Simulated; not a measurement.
Charge is removed step by step from the 4f7/2 level of Mc, starting from [Xe] 4f(5/2: 6, 7/2: 8) 5d10 5f14 6s2 6p6 6d10 7s2 7p3. All-electron calculation, Dirac Kohn-Sham, BLYP, spin-unpolarised, spherical densities, finite nucleus; open shells fill j = l - 1/2 first; Fermi nuclear charge, rms radius 6.1 fm (estimated from 0.836 A^(1/3) + 0.57 fm). Program: a radial shooting solver on a logarithmic mesh with Libxc functionals.

removed (e)	E - E(0) (eV)	eigenvalue (eV)	E minus straight line (eV)
0	0.000	-1099.8	0.000
0.1	110.23	-1104.8	-2.298
0.2	220.97	-1109.9	-4.094
0.3	332.21	-1115.0	-5.383
0.4	443.96	-1120.1	-6.163
0.5	556.23	-1125.2	-6.432
0.6	669.00	-1130.4	-6.186
0.7	782.30	-1135.5	-5.422
0.8	896.11	-1140.8	-4.138
0.9	1010.5	-1146.0	-2.331
1	1125.3	-1151.3	0.000

Removing the whole electron costs 1125.3 eV by Delta-SCF, against 1099.8 eV from minus the eigenvalue at the starting occupation. Slater's transition state (half an electron removed) gives 1125.2 eV. Integrating minus the eigenvalue over the occupation (Janak's theorem) gives 1125.3 eV. The mean slope of the eigenvalue, de/dn, is 51.4 eV per electron.

Run times: 11 timed runs behind this took 0.19 to 0.21 s of wall time each (median 0.2 s), on one thread (processor not recorded).
